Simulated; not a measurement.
The cluster B2C4. Total charge 0; singlet. Geometry r2SCAN-D4/def2-SVP.

Cartesian coordinates in Å:
```
B -0.6214 -1.6464 -2.8723
B 1.0392 1.2103 2.9668
C -0.4563 -0.5841 -1.7781
C 0.0295 0.3462 0.5906
C -0.2148 -0.1529 -0.6325
C 0.2237 0.8268 1.7254
```

The restricted singlet is unstable towards broken spin symmetry in Hartree–Fock (as tested in another run); at PBE-D4/def2-TZVP, revPBE-D4/def2-TZVP, r2SCAN-D4/def2-TZVP, PBE0-D4/def2-TZVP and others this wasn't settled. Another isomer (singlet) lies 0.84 eV lower at PBE0-D4/def2-TZVP; other spin states weren't run for this one.

Task: Estimate the orbital energies around the gap (eV) with PBE-D4/def2-TZVP, revPBE-D4/def2-TZVP, r2SCAN-D4/def2-TZVP, PBE0-D4/def2-TZVP, BHLYP-D4/def2-TZVP.

Result: 
```csv
orbital,PBE-D4/def2-TZVP,revPBE-D4/def2-TZVP,r2SCAN-D4/def2-TZVP,PBE0-D4/def2-TZVP,BHLYP-D4/def2-TZVP
HOMO−9,-19.97,-19.96,-21.02,-22.52,-24.82
HOMO−8,-17.40,-17.37,-18.23,-19.63,-21.64
HOMO−7,-14.23,-14.19,-14.85,-16.20,-17.97
HOMO−6,-13.74,-13.69,-14.29,-15.65,-17.40
HOMO−5,-10.49,-10.42,-10.83,-11.89,-13.01
HOMO−4,-10.47,-10.40,-10.81,-11.88,-12.99
HOMO−3,-8.34,-8.27,-8.56,-9.38,-10.18
HOMO−2,-8.33,-8.26,-8.54,-9.34,-10.13
HOMO−1,-6.01,-5.99,-6.25,-7.19,-8.32
HOMO,-6.01,-5.98,-6.25,-7.18,-8.31
LUMO,-5.23,-5.14,-5.15,-4.45,-3.43
LUMO+1,-5.19,-5.11,-5.12,-4.43,-3.42
LUMO+2,-3.15,-3.06,-2.90,-2.15,-1.03
LUMO+3,-3.13,-3.04,-2.88,-2.13,-1.01
LUMO+4,-1.14,-1.06,-0.78,-0.12,0.81
LUMO+5,-0.92,-0.84,-0.56,0.16,1.24
```

Wall-clock times with 6 atoms in the input: revPBE-D4/def2-TZVP single point, 1 s; PBE-D4/def2-TZVP single point, 1.2 s; BHLYP-D4/def2-TZVP single point, 1.8 s; PBE0-D4/def2-TZVP single point, 2 s; r2SCAN-D4/def2-TZVP single point, 2.2 s. They ran on 4 threads of Arm Neoverse V2. Launch command: `dft run in.yaml --threads 4 --pin off --events-out ev --progress --plain --max-ram 3916MiB`. This isn't a like-for-like benchmark. The hosts were shared, and the program was a development build.
